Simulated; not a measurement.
Calculated with an electronic-structure code (gas phase, PBE0-D4/def2-TZVP geometries, no zero-point term in ΔE). CCSD(T)/CBS is the MP2 limit (def2-TZVPP, def2-QZVPP) plus CCSD(T) − MP2 in def2-TZVPP, frozen cores. This one scheme is used for every species. Functionals use def2-TZVPP. One conformer a species, not always the lowest.

Reaction (substitution at a C–O bond): `C#COC(C)F` + `BO` → `BOC(C)F` + `C#CO`

```
       level  ΔE (kJ/mol)
        PBE0         -2.0
HF/CBS(def2)         -3.8
```

Task: What does CCSD(T)/CBS give? (Estimate.)

Result: the program gave: -0.5 kJ/mol. The listed levels differ from it by -1.5, -3.3 kJ/mol.

Largest T1 diagnostic among the species: 0.014.

In def2-TZVPP, CCSD(T) changes the Hartree–Fock value by +3.7 kJ/mol (the triples alone add +1.2 kJ/mol) and MP2 changes it by +6.2 kJ/mol.

CCSD(T)/CBS has its own doubt, a few kJ/mol and more with outer-core shells, so smaller differences from it don't rank the levels.

Wall times of runs on species here: CCSD(T)/def2-TZVPP single point (4 runs), 2.5 s to 2.8 min each. They ran on 2 to 4 threads of Arm Neoverse V2 (where recorded). Some shared hosts; development build.
